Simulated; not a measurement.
The numbers below are computed, except where a source is named.
Hf+, 71 electrons, occupied as [Xe] 4f14 5d1 6s2.

Level of theory: scalar-relativistic Kohn-Sham, PBEsol, spin-polarised, spherical densities, finite nucleus; open shells are filled with parallel spins first (spin-orbit coupling, left out, can overturn this in heavy ions); Fermi nuclear charge, rms radius 5.347 fm (a radial shooting solver on a logarithmic mesh with Libxc functionals).

Energy parts (hartree):
total: -15071.3742
kinetic: 16506.6735
electron-nucleus: -37156.8415
Hartree: 5881.5161
exchange-correlation: -302.7222

Orbitals (lengths in bohr, moments of r in powers of bohr; <r^-3> diverges for s and p1/2; r(max) is where P^2 peaks):
| orbital | occ. | eigenvalue (hartree) | r(max) | <r^-3> |
|---|---|---|---|---|
| 1s down | 1 | -2397.892 | 0.01191 | - |
| 1s up | 1 | -2397.892 | 0.01191 | - |
| 2s up | 1 | -410.4075 | 0.06809 | - |
| 2s down | 1 | -410.4063 | 0.06809 | - |
| 2p up | 3 | -360.5360 | 0.05568 | 17770 |
| 2p down | 3 | -360.5351 | 0.05568 | 17770 |
| 3s up | 1 | -93.76786 | 0.1922 | - |
| 3s down | 1 | -93.76770 | 0.1922 | - |
| 3p up | 3 | -78.86281 | 0.1898 | 3920 |
| 3p down | 3 | -78.86259 | 0.1898 | 3920 |
| 3d up | 5 | -61.18849 | 0.1546 | 509.8 |
| 3d down | 5 | -61.18785 | 0.1546 | 509.8 |
| 4s up | 1 | -19.15165 | 0.4374 | - |
| 4s down | 1 | -19.15092 | 0.4374 | - |
| 4p up | 3 | -14.25969 | 0.4583 | 900.0 |
| 4p down | 3 | -14.25901 | 0.4583 | 899.9 |
| 4d up | 5 | -7.93234 | 0.4710 | 99.23 |
| 4d down | 5 | -7.93143 | 0.4710 | 99.24 |
| 5s up | 1 | -2.81160 | 1.015 | - |
| 5s down | 1 | -2.79826 | 1.014 | - |
| 5p up | 3 | -1.65357 | 1.158 | 119.9 |
| 5p down | 3 | -1.63472 | 1.156 | 121.1 |
| 4f up | 7 | -0.96376 | 0.4544 | 15.54 |
| 4f down | 7 | -0.96035 | 0.4543 | 15.59 |
| 6s up | 1 | -0.44532 | 2.718 | - |
| 6s down | 1 | -0.42706 | 2.748 | - |
| 5d up | 1 | -0.40558 | 1.633 | 5.368 |
| 5d down | 0 | -0.38106 | 1.626 | 5.343 |
| 6p up | 0 | -0.25853 | 3.455 | 11.58 |
| 6p down | 0 | -0.24794 | 3.509 | 10.73 |

The highest occupied level is 5d up at -11.036 eV. Spin moment in Bohr magnetons: 1. The spin density at the nucleus is -0.170 e/bohr^3 (1s -0.002, 2s -0.195, 3s 0.067, 4s 0.181, 5s -3.944, 6s 3.723). The electron density at the nucleus is 1.28e+06 e/bohr^3 (large components only). For comparison, the ionisation energy in NIST's Atomic Spectra Database is 14.61 eV (theoretical). In exact Kohn-Sham theory the highest level is minus the ionisation energy, but local and semilocal functionals leave it too shallow, through self-interaction and a potential that decays too fast; potentials with the right tail come closer.

Timing: the run behind this took 0.42 s on one thread (processor not recorded).
